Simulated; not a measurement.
Gas-phase electronic energies from the program, PBE0-D4/def2-TZVP geometries. CBS: MP2 limit from def2 TZ/QZ plus the TZ coupled-cluster correction, frozen cores. Functionals use def2-TZVPP.

`N#C[SiH](C#N)C#N` + `[SiH3]S` → `N#CS[SiH3]` + `N#C[SiH2]C#N`  (substitution at a C–Si bond)

| level | ΔE (eV) |
| --- | --- |
| revPBE-D4 | 0.35 |
| r2SCANh-D4 | 0.42 |
| BHLYP-D4 | 0.47 |
| r2SCANh | 0.42 |
| CCSD(T)/def2-SVP | 0.51 |
| SCS-MP2/def2-TZVPP | 0.52 |
| MP2/def2-QZVPP | 0.51 |
| HF/CBS(def2) | 0.54 |

Task: What does CCSD(T)/CBS give? (An estimate is asked.)

Result: Computed: +0.52 eV. The listed levels differ from it by -0.17, -0.10, -0.05, -0.10, -0.01, 0.00, -0.01, 0.02 eV.

Largest T1 diagnostic among the species: 0.015.

Leaving LDA and LC-ωPBE aside and taking each functional with its dispersion term where it has one, the values, not all of them listed here, spread over 0.14 eV, from PBE-D4 to B97M-V. LDA lies −0.05 eV from PBE without D4. From PBE to PBE0 (25 % exact exchange), in def2-TZVPP and without D4, ΔE moves by +0.05 eV.

CCSD(T)/CBS has its own doubt, a few kJ/mol and more with outer-core shells, so smaller differences from it don't rank the levels.

Wall-clock times of runs on species here (6 to 8 atoms): revPBE-D4/def2-TZVPP single point (4 runs), 1.2 to 1.9 s each; PBE0-D4/def2-TZVP vibrational analysis (4 runs), 28 s to 2.1 min each. They ran on 2 to 4 threads of Arm Neoverse V1 or Intel Xeon Platinum 8488C (where recorded). Some hosts were shared with other jobs. The program was a development build.
